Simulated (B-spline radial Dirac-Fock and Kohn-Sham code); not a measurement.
# Auger decay of the N6 hole in Fm⁵⁺

System: the Fm⁵⁺ ion, [Rn] 5f9.

The run's input, task.json:

```json
{"items": [{
  "Z": 100,
  "q": 5,
  "cfg": [[1, 0, 2], [2, 0, 2], [2, 1, 6], [3, 0, 2], [3, 1, 6], [3, 2, 10], [4, 0, 2], [4, 1, 6], [4, 2, 10], [4, 3, 14], [5, 0, 2], [5, 1, 6], [5, 2, 10], [5, 3, 9], [6, 0, 2], [6, 1, 6]],
  "A": 257,
  "rrms": 5.8852,
  "do": ["binding", "quiet", "decay"],
  "holes": ["K", "L1", "L2", "L3", "M1", "M2", "M3", "M4", "M5", "N1", "N2", "N3", "N4", "N5", "N6", "N7"]
}]}
```

Launch: `python xray_run.py task.json out`

The computed values come from a radial atomic solver: independent-particle rates on relativistic LDA orbitals of the hole state (multipoles up to L = 3, Coulomb Auger matrix elements, transition energies from Dirac-Fock). Kinetic energies are configuration averages from the vacuum level; the two-hole energies are estimated from single-hole states.

```
transition  kinetic energy (eV)  width (meV)  share (%)
   N6-O1O6                36.10         55.6        8.2
   N6-O1O7                38.51         12.5        1.9
   N6-O3O4                62.55         43.4        6.4
   N6-O2P1                67.49         6.62        1.0
   N6-O3O5                78.80         31.3        4.6
   N6-O2P2                98.16         3.83        0.6
   N6-O2P3                118.0         6.24        0.9
   N6-O2O6                120.6         51.9        7.7
   N6-O2O7                122.6         10.7        1.6
   N6-O4O4                188.8         4.05        0.6
   N6-O4O5                203.2         10.4        1.5
   N6-O3O6                216.6         79.5       11.8
   N6-O5O5                218.2         2.77        0.4
   N6-O3O7                219.2         4.26        0.6
   N6-O4P2                319.7         3.10        0.5
   N6-O4O6                343.6         71.4       10.6
   N6-O4O7                345.1         7.69        1.1
   N6-O5O6                357.4          107       15.9
   N6-O5O7                360.4         2.79        0.4
   N6-O6P1                441.9         10.1        1.5
   N6-O6P2                472.1         9.54        1.4
   N6-O6P3                492.0         13.9        2.1
   N6-O6O6                495.8         41.1        6.1
   N6-O6O7                498.2         67.7       10.0
```

The listed channels hold 97 % of the non-radiative rate. Summed by principal shells, of 0.677 eV in all: NOO 89.4 %, NOP 10.5 %.
